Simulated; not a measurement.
Reaction (hydrogenolysis of a B–S bond): `BCSBO` + H₂ → `BO` + `BCS`

Program: an electronic-structure code. Geometries: PBE0-D4/def2-TZVP. ΔE: electronic, gas phase. CBS: MP2 limit from def2 TZ/QZ plus the TZ coupled-cluster correction, frozen cores. This one scheme is used for every species. Functionals use def2-TZVPP. B3LYP here is the variant with VWN-RPA as its local correlation; programs differ in this. Each species was taken in one conformer, which may not be the lowest. Close contacts that the SMILES don't draw, and that count in the energies: S···B 2.14 Å in `BCSBO`.

Q: Is it downhill or uphill in electronic energy at CCSD(T)/CBS, and by how much? (Best estimate.)

A: The calculation gave: Uphill: ΔE = +87.6 kJ/mol.

Q: What do these levels give: PBE0-D4, B3LYP-D4, PBE, HF/def2-TZVPP, HF/def2-QZVPP, HF/CBS(def2)? (Estimate.)

A: The calculation gave: PBE0-D4 97.4, B3LYP-D4 81.3, PBE 99.6, HF/def2-TZVPP 22.2, HF/def2-QZVPP 21.2, HF/CBS(def2) 21.0 kJ/mol.

Largest T1 diagnostic among the species: 0.014.

From PBE to PBE0 (25 % exact exchange), in def2-TZVPP and without D4, ΔE moves by −9.7 kJ/mol. In def2-TZVPP, CCSD(T) changes the Hartree–Fock value by +64.0 kJ/mol (the triples alone add +13.9 kJ/mol) and MP2 changes it by +77.6 kJ/mol.

Wall times of runs on species here (2 to 11 atoms): PBE0-D4/def2-TZVPP single point (4 runs), 0.05 to 2.2 s each on 2 to 4 threads; CCSD(T)/def2-QZVPP single point (2 runs), 0.15 to 37 s each on 2 threads. They ran on Arm Neoverse V1 or Arm Neoverse V2 (where recorded). Some hosts were shared, so the times are rough. The program was a development build.
